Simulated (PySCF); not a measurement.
Calibrating a computed gas-phase basicity (−ΔG)

Energies: ωB97X-D3(BJ)/def2-TZVP (PySCF, density fitting, integration grid level 2) on PBE0-D3(BJ)/def2-SVP structures. Zero-point and thermal terms (298.15 K, 1 bar) come from unscaled PBE0-D3(BJ)/def2-SVP harmonic frequencies, with soft modes damped to free rotors in the entropy.

| molecule | computed / kJ/mol | measured / kJ/mol |
| --- | --- | --- |
| propylene, `C=CC` (C3H6) | 743 | 723 |
| 2-butyne, `CC#CC` (C4H6) | 750 | ? |
| p-xylene, `Cc1ccc(C)cc1` (C8H10) | 781 | 767 |
| 1,2-butadiene, `C=C=CC` (C4H6) | 813 | 750 |
| isoprene, `C=CC(=C)C` (C5H8) | 823 | 797 |
| trans-1,3-pentadiene, `C=C/C=C/C` (C5H8) | 834 | 804 |

Task: Fit a straight line to the complete rows and predict the measured value of `CC#CC` (C4H6).

Result: measured = 147.2 + 0.7774·computed (5 points, rms 15 kJ/mol, correlation 0.857). At 750 this gives 730 kJ/mol; the measured value is 745 kJ/mol, so the fit is off by 15. One far point carries much of this line.

Measured values: NIST Chemistry WebBook, evaluated or the median of agreeing entries.

1,2-butadiene, isoprene, trans-1,3-pentadiene: the gap is larger than usual, and may come from another state, site, conformer or species, from the functional or basis, or from an outlying measurement.

(2-butyne) Run with `OMP_NUM_THREADS=1 python redox_run.py task.json out` on 1 thread of Arm Neoverse N1, a shared host. Structures, frequencies and single points: 6.1 min of wall time.
